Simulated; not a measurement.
Results of a calculation; reference values are marked as such.
Fm33+, 67 electrons, occupied as [Kr] 4d10 4f14 5s2 5p5 (the NIST ground configuration).

Level of theory: scalar-relativistic Kohn-Sham, r2SCAN, spin-polarised, spherical densities, finite nucleus; open shells are filled with parallel spins first (spin-orbit coupling, left out, can overturn this in heavy ions); meta-GGA in the generalised Kohn-Sham scheme; Fermi nuclear charge, rms radius 5.89 fm (estimated from 0.836 A^(1/3) + 0.57 fm) (a radial shooting solver on a logarithmic mesh with Libxc functionals).

Energy parts (eV):
| part | energy |
|---|---|
| total | -930860.79 |
| kinetic | 1140316.45 |
| electron-nucleus | -2327389.18 |
| Hartree | 270058.56 |
| exchange-correlation | -13846.61 |

Orbitals (lengths in bohr, moments of r in powers of bohr):
orbital,occ.,eigenvalue (eV),<r^2>,<r^4>,<1/r>
1s up,1,-143740.5,0.0002050,1.240e-07,143.7
1s down,1,-143739.9,0.0002050,1.240e-07,143.7
2s up,1,-28642.02,0.003024,0.00001622,33.98
2s down,1,-28641.85,0.003024,0.00001622,33.98
2p up,3,-23221.92,0.002843,0.00001624,26.92
2p down,3,-23221.53,0.002843,0.00001624,26.92
3s up,1,-8177.508,0.01936,0.0005669,12.43
3s down,1,-8177.267,0.01936,0.0005669,12.43
3p up,3,-6695.439,0.02152,0.0007252,10.48
3p down,3,-6695.155,0.02152,0.0007252,10.48
3d up,5,-5572.250,0.01807,0.0005668,9.609
3d down,5,-5571.932,0.01807,0.0005667,9.609
4s up,1,-2895.220,0.08680,0.01070,5.478
4s down,1,-2894.651,0.08681,0.01070,5.477
4p up,3,-2406.879,0.1030,0.01529,4.724
4p down,3,-2406.364,0.1030,0.01527,4.724
4d up,5,-1973.378,0.1100,0.01824,4.276
4d down,5,-1972.783,0.1099,0.01820,4.277
4f up,7,-1539.846,0.1012,0.01713,3.954
4f down,7,-1539.207,0.1010,0.01706,3.956
5s up,1,-1342.604,0.3169,0.1359,2.706
5s down,1,-1339.116,0.3165,0.1357,2.710
5p up,3,-1164.908,0.3790,0.1950,2.394
5p down,2,-1161.270,0.3791,0.1951,2.394

The highest occupied level is 5p down at -1161.3 eV. Spin moment in Bohr magnetons: 1. The electron density at the nucleus is 1.368e+07 e/bohr^3 (large components only). The spin density at the nucleus is -40.09 e/bohr^3 (1s -34.26, 2s 18.06, 3s 25.56, 4s 27.12, 5s -76.57). For comparison, the ionisation energy in NIST's Atomic Spectra Database is 1150 eV (theoretical). In exact Kohn-Sham theory the highest level is minus the ionisation energy, but local and semilocal functionals leave it too shallow, through self-interaction and a potential that decays too fast; potentials with the right tail come closer. Summed over all electrons, <r^2> = 6.208 bohr^2, which gives a Langevin (diamagnetic) susceptibility term of -4.92 x 10^-6 cm^3/mol. The density falls to 0.001 e/bohr^3 at r = 1.33 bohr.

Timing: the run behind this took 0.25 s (wall time) on one thread (processor not recorded).
